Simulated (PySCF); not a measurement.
Species: `CC[SiH2]CN([SiH3])[SiH3]`. The columns A, B, C and D hold Mulliken, IAO, Hirshfeld and ESP-fitted charges (e) of one PBE0/pcSseg-1 density (PySCF), in a shuffled order. Coordinates in Å (GFN2-xTB); the density's dipole moment is (-0.85, -0.40, -0.50) D.

| atom | x | y | z | A | B | C | D |
| --- | --- | --- | --- | --- | --- | --- | --- |
| C1 | -3.642 | -0.226 | 0.615 | -0.409 | -0.117 | -0.239 | -0.284 |
| C2 | -2.432 | -0.609 | -0.228 | -0.533 | -0.156 | +0.017 | -0.583 |
| Si3 | -0.808 | 0.117 | 0.452 | +0.738 | +0.334 | +0.475 | +0.648 |
| C4 | 0.576 | -0.274 | -0.800 | -0.418 | -0.111 | -0.571 | -0.275 |
| N5 | 1.914 | 0.109 | -0.371 | -0.768 | -0.261 | -0.284 | -0.920 |
| Si6 | 2.368 | 1.767 | -0.585 | +0.736 | +0.341 | +0.432 | +0.628 |
| Si7 | 2.782 | -1.039 | 0.595 | +0.737 | +0.341 | +0.426 | +0.630 |
| H8 | -3.763 | 0.853 | 0.641 | +0.138 | +0.038 | +0.053 | +0.116 |
| H9 | -3.519 | -0.575 | 1.638 | +0.137 | +0.039 | +0.052 | +0.116 |
| H10 | -4.554 | -0.663 | 0.212 | +0.141 | +0.040 | +0.064 | +0.118 |
| H11 | -2.595 | -0.274 | -1.254 | +0.142 | +0.038 | +0.008 | +0.137 |
| H12 | -2.363 | -1.698 | -0.270 | +0.143 | +0.038 | +0.010 | +0.140 |
| H13 | -0.936 | 1.572 | 0.620 | -0.126 | -0.080 | -0.117 | -0.076 |
| H14 | -0.506 | -0.484 | 1.759 | -0.125 | -0.080 | -0.116 | -0.072 |
| H15 | 0.359 | 0.234 | -1.745 | +0.143 | +0.039 | +0.190 | +0.142 |
| H16 | 0.577 | -1.346 | -1.018 | +0.142 | +0.039 | +0.177 | +0.139 |
| H17 | 3.822 | 1.820 | -0.488 | -0.122 | -0.075 | -0.096 | -0.098 |
| H18 | 1.752 | 2.644 | 0.420 | -0.150 | -0.087 | -0.101 | -0.092 |
| H19 | 1.902 | 2.162 | -1.918 | -0.136 | -0.080 | -0.094 | -0.110 |
| H20 | 4.170 | -0.594 | 0.633 | -0.122 | -0.074 | -0.096 | -0.100 |
| H21 | 2.645 | -2.341 | -0.066 | -0.137 | -0.081 | -0.092 | -0.108 |
| H22 | 2.240 | -1.136 | 1.957 | -0.149 | -0.087 | -0.097 | -0.094 |

**Question.** Which column most likely holds the ESP-fitted charges?

**Answer.** C. Σ q r misses the density's dipole by 0.01 D (C), 0.71 D (B), 1.84 D (A), 2.28 D (D). Charges fitted to the outside potential are the only set here that is tied to the molecule's multipoles.

**Question.** And the Hirshfeld charges?

**Answer.** B. The mean sizes are 0.117 e (B), 0.173 e (C), 0.256 e (D), 0.291 e (A), and Hirshfeld charges are commonly the smallest of these schemes.

As computed, A = IAO, B = Hirshfeld, C = ESP-fitted, D = Mulliken. Hydrogens on carbon: IAO +0.14 to +0.14, Hirshfeld +0.04 to +0.04, ESP-fitted +0.01 to +0.19, Mulliken +0.12 to +0.14 e.

The IAO scheme projects the occupied orbitals on a minimal set of polarised atomic orbitals and counts the electrons in each atom's part of it. The Hirshfeld scheme divides the density at each point in proportion to the densities of the neutral, spherically averaged free atoms.

Isolated species at its GFN2-xTB geometry (one conformer only).

The run behind these numbers computed NMR shieldings as well. The run took 42 s on one thread, Arm Neoverse V1 (aarch64), shared host with 32 logical CPUs at a one-minute load of 15, and the process peaked at 1.1 GiB of memory.

The values belong to the conformer `[CH3:1][CH2:2][SiH2:3][CH2:4][N:5]([SiH3:6])[SiH3:7]`: C1–C2–Si3–C4 -174°, C2–Si3–C4–N5 -175°, Si3–C4–N5–Si6 -82°.
